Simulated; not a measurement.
The numbers below are computed, except where a source is named.
All-electron atom: the thorium ion Th+ in [Rn] 6d0.5 7s2 7p0.5 (fractional occupations, a model configuration).

Code: a radial shooting solver on a logarithmic mesh with Libxc functionals. Model: Dirac Kohn-Sham, PBEsol, spin-unpolarised, spherical densities, finite nucleus; open shells fill j = l - 1/2 first; Fermi nuclear charge, rms radius 5.7848 fm.

Energy parts (eV):
| part | energy |
|---|---|
| total | -721516.28 |
| kinetic | 872404.19 |
| electron-nucleus | -1850988.45 |
| Hartree | 269377.17 |
| exchange-correlation | -12309.19 |

Orbitals (lengths in bohr, moments of r in powers of bohr; <r^-3> diverges for s and p1/2; r(90%) holds 90 % of the orbital's charge):
| orbital | occ. | eigenvalue (eV) | <r^2> | r(90%) | <r^-3> | small-component weight |
|---|---|---|---|---|---|---|
| 1s1/2 | 2 | -109637.5 | 0.0002789 | 0.0261 | - | 1.21e-01 |
| 2s1/2 | 2 | -20317.94 | 0.004122 | 0.0924 | - | 2.84e-02 |
| 2p1/2 | 2 | -19597.99 | 0.002850 | 0.0801 | - | 2.85e-02 |
| 2p3/2 | 4 | -16167.24 | 0.004018 | 0.0933 | 32610 | 2.43e-02 |
| 3s1/2 | 2 | -5097.720 | 0.02666 | 0.225 | - | 9.70e-03 |
| 3p1/2 | 2 | -4766.304 | 0.02398 | 0.216 | - | 9.67e-03 |
| 3p3/2 | 4 | -3980.646 | 0.03014 | 0.241 | 8010 | 8.43e-03 |
| 3d3/2 | 4 | -3444.071 | 0.02268 | 0.216 | 1422 | 8.33e-03 |
| 3d5/2 | 6 | -3282.756 | 0.02433 | 0.223 | 1108 | 8.01e-03 |
| 4s1/2 | 2 | -1287.394 | 0.1244 | 0.475 | - | 3.49e-03 |
| 4p1/2 | 2 | -1138.370 | 0.1244 | 0.479 | - | 3.39e-03 |
| 4p3/2 | 4 | -935.7893 | 0.1526 | 0.530 | 2085 | 2.91e-03 |
| 4d3/2 | 4 | -695.1609 | 0.1531 | 0.541 | 345.2 | 2.71e-03 |
| 4d5/2 | 6 | -657.6755 | 0.1622 | 0.556 | 261.9 | 2.59e-03 |
| 4f5/2 | 6 | -341.9543 | 0.1589 | 0.572 | 63.49 | 2.25e-03 |
| 4f7/2 | 8 | -332.3970 | 0.1635 | 0.580 | 59.58 | 2.20e-03 |
| 5s1/2 | 2 | -290.2088 | 0.5452 | 0.987 | - | 1.09e-03 |
| 5p1/2 | 2 | -233.3027 | 0.5962 | 1.04 | - | 1.00e-03 |
| 5p3/2 | 4 | -186.7761 | 0.7325 | 1.15 | 477.0 | 8.42e-04 |
| 5d3/2 | 4 | -103.1650 | 0.9481 | 1.33 | 64.15 | 6.57e-04 |
| 5d5/2 | 6 | -96.3177 | 1.008 | 1.37 | 48.06 | 6.22e-04 |
| 6s1/2 | 2 | -54.1772 | 2.617 | 2.17 | - | 2.70e-04 |
| 6p1/2 | 2 | -37.6183 | 3.259 | 2.44 | - | 2.18e-04 |
| 6p3/2 | 4 | -29.5628 | 4.131 | 2.75 | 80.56 | 1.74e-04 |
| 6d3/2 | 0.5 | -10.6684 | 8.647 | 4.11 | 6.319 | 8.43e-05 |
| 6d5/2 | 0 | -10.0064 | 9.348 | 4.28 | 4.613 | 7.79e-05 |
| 7s1/2 | 2 | -10.6645 | 14.97 | 5.21 | - | 4.95e-05 |
| 7p1/2 | 0.5 | -7.1388 | 21.21 | 6.24 | - | 3.50e-05 |
| 7p3/2 | 0 | -6.0411 | 26.19 | 6.93 | 11.30 | 2.92e-05 |

The highest occupied level is 7p1/2 at -7.139 eV. The configuration is held as typed, so some empty levels lie below it. Summed over all electrons, <r^2> = 93.64 bohr^2, which gives a Langevin (diamagnetic) susceptibility term of -74.2 x 10^-6 cm^3/mol. The electron density at the nucleus is 5.21e+06 e/bohr^3.

Run on one thread of a shared host, so times are rough (Intel(R) Xeon(R) Platinum 8375C CPU @ 2.90GHz): 0.2 s of CPU time, 0.2 s wall, 14 iterations on 2398 mesh points.
